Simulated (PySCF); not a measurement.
## Magnetic susceptibility: `InChI=1S/C4H10P2S/c1-3-4-6(2,5)7/h3H,1,4-5H2,2H3/t6-/m0/s1`

Molfile (atoms numbered from 1):
```
C4H10P2S
     RDKit          3D

 17 16  0  0  0  0  0  0  0  0999 V2000
   -2.3533   -0.5580    0.6299 C   0  0  0  0  0  0  0  0  0  0  0  0
   -1.1397   -1.0805    0.6218 C   0  0  0  0  0  0  0  0  0  0  0  0
   -0.2442   -1.0919   -0.5641 C   0  0  0  0  0  0  0  0  0  0  0  0
    1.1053    0.1796   -0.3979 P   0  0  1  0  0  5  0  0  0  0  0  0
    0.1864    1.7703   -0.4530 C   0  0  0  0  0  0  0  0  0  0  0  0
    1.6915    0.0349    1.7212 P   0  0  0  0  0  0  0  0  0  0  0  0
    2.5041    0.0259   -1.7460 S   0  0  0  0  0  0  0  0  0  0  0  0
   -2.7894   -0.1244   -0.2556 H   0  0  0  0  0  0  0  0  0  0  0  0
   -2.9636   -0.5528    1.5160 H   0  0  0  0  0  0  0  0  0  0  0  0
   -0.7255   -1.5167    1.5242 H   0  0  0  0  0  0  0  0  0  0  0  0
    0.2577   -2.0565   -0.6865 H   0  0  0  0  0  0  0  0  0  0  0  0
   -0.7786   -0.8552   -1.4887 H   0  0  0  0  0  0  0  0  0  0  0  0
   -0.6117    1.7730    0.2870 H   0  0  0  0  0  0  0  0  0  0  0  0
    0.8884    2.5782   -0.2487 H   0  0  0  0  0  0  0  0  0  0  0  0
   -0.2195    1.9022   -1.4553 H   0  0  0  0  0  0  0  0  0  0  0  0
    2.3350   -1.1766    1.4734 H   0  0  0  0  0  0  0  0  0  0  0  0
    2.8502    0.7607    1.4605 H   0  0  0  0  0  0  0  0  0  0  0  0
  1  2  2  0
  2  3  1  0
  3  4  1  0
  4  5  1  0
  4  6  1  1
  4  7  2  0
  1  8  1  0
  1  9  1  0
  2 10  1  0
  3 11  1  0
  3 12  1  0
  5 13  1  0
  5 14  1  0
  5 15  1  0
  6 16  1  0
  6 17  1  0
M  END
```

Method used: GIAO B97-2/pcSseg-1 magnetisability, rotational g tensor and spin-rotation constants, non-relativistic, gas phase in PySCF. Geometry: GFN2-xTB.

Problem. How diamagnetic is it, and how anisotropic?

Solution. Isotropic -1651 × 10⁻³⁰ J/T², or -99.4 × 10⁻⁶ cm³/mol; principal values -1705, -1646, -1602 × 10⁻³⁰ J/T², anisotropy 90 × 10⁻³⁰ J/T² (root of half the summed squared differences of the principal values). The susceptibility is in cgs units.

Problem. Split it along the inertial axes a, b, c into diamagnetic and paramagnetic parts about the centre of mass, with the quadrupole moment.

Solution. 
| axis | χ (10⁻⁶ cm³/mol) | diamagnetic (10⁻⁶ cm³/mol) | paramagnetic (10⁻⁶ cm³/mol) | summed x² of all electrons (Å²) | quadrupole Θ (D Å) |
| --- | --- | --- | --- | --- | --- |
| a | -99.1 | -765.6 | 666.5 | 230.2 | -9.05 |
| b | -99.2 | -1255.7 | 1156.4 | 114.7 | +3.09 |
| c | -100.0 | -1463.4 | 1363.4 | 65.7 | +5.96 |

Anisotropies 2χaa − χbb − χcc = +1.1 and 2χbb − χaa − χcc = +0.6 × 10⁻⁶ cm³/mol. Θ is traceless in Buckingham's convention.

Problem. And the rotational g tensor?

Solution. 
```
axis  rotational constant (GHz)        g  nuclear part  electronic part
   a                     1.8830  -0.0144        0.5752          -0.5896
   b                     1.0625  -0.0116        0.5656          -0.5773
   c                     0.8728  -0.0099        0.5492          -0.5591
```
Asymmetric top; isotopes 12C, 1H, 31P, 32S; no vibrational averaging.

Cost: the PySCF run behind this (17 atoms in its input) took 35 s (wall time) on one thread of Arm Neoverse V1, with a peak memory of 0.85 GiB. The host was shared with other jobs, which can slow a run.
